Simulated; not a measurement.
Reactions of GeH₈Si₂, SMILES `[SiH3][SiH2][GeH3]`.

Program: an electronic-structure code. Geometries: PBE0-D4/def2-TZVP. ΔE: electronic, gas phase. CCSD(T)/CBS adds triple-zeta CCSD(T) − MP2 to the extrapolated MP2 energy (def2 sets, frozen cores). This one scheme is used for every species. For Ge outer-core shells are correlated without core-valence functions, which leaves a few kJ/mol of doubt a bond. Scalar relativity is left out up to krypton. Each species was taken in one conformer, which may not be the lowest.

```tsv
reaction	HF/CBS(def2) (eV)	CCSD(T)/CBS(def2) (eV)
`[SiH3][SiH2][GeH3]` + `OBF` → `FBO[SiH2][SiH3]` + GeH₄	-0.86	-0.57
`[SiH3][SiH2][GeH3]` + `F[SiH](F)S` → `F[SiH](F)[GeH3]` + `[SiH3][SiH2]S`	0.25	0.30
`[SiH3][SiH2][GeH3]` + `OBCl` → `[SiH3][SiH2]OBCl` + GeH₄	-0.81	-0.53
`[SiH3][SiH2][GeH3]` + CH₃SH → `CS[SiH2][SiH3]` + GeH₄	-0.40	-0.34
`[SiH3][SiH2][GeH3]` + `C[SiH2]N` → `C[SiH2][NH][GeH3]` + `[SiH3][SiH3]`	-0.04	0.13
`[SiH3][SiH2][GeH3]` + `[SiH3][SiH2][SiH2][GeH2][SiH2][SiH3]` → `[SiH3][SiH2][GeH2][GeH2][SiH2][SiH3]` + `[SiH3][SiH2][SiH3]`	-0.18	-0.15
`[SiH3][SiH2][GeH3]` + `C[SiH2][SiH](N)O` → `N[SiH](O)[SiH2][SiH3]` + `C[SiH2][GeH3]`	-0.02	-0.02
`[SiH3][SiH2][GeH3]` + `NC(F)S` → `S[SiH2][SiH2][GeH3]` + `NCF`	-1.19	-1.20
`[SiH3][SiH2][GeH3]` + `CN[BH][GeH3]` → `CNB[SiH3]` + `[GeH3][SiH2][GeH3]`	-0.12	-0.05
`[SiH3][SiH2][GeH3]` → `[SiH3][SiH3]` + `[GeH2]`	1.58	2.00
```

Largest T1 diagnostic: 0.014, for `CNB[SiH3]`.

Wall times of runs on species here (3 to 20 atoms): PBE0-D4/def2-TZVP relaxation (27 runs), 2.5 s to 2.6 min each on 2 to 6 threads, plus one NVIDIA H100 GPU for 3 of the runs; PBE0-D4/def2-TZVP vibrational analysis (18 runs), 3 s to 3.5 min each on 2 to 4 threads. They ran on various AMD EPYC, Arm Neoverse and Intel Xeon processors (where recorded). Some hosts and some GPUs were shared with other jobs. The program was a development build.
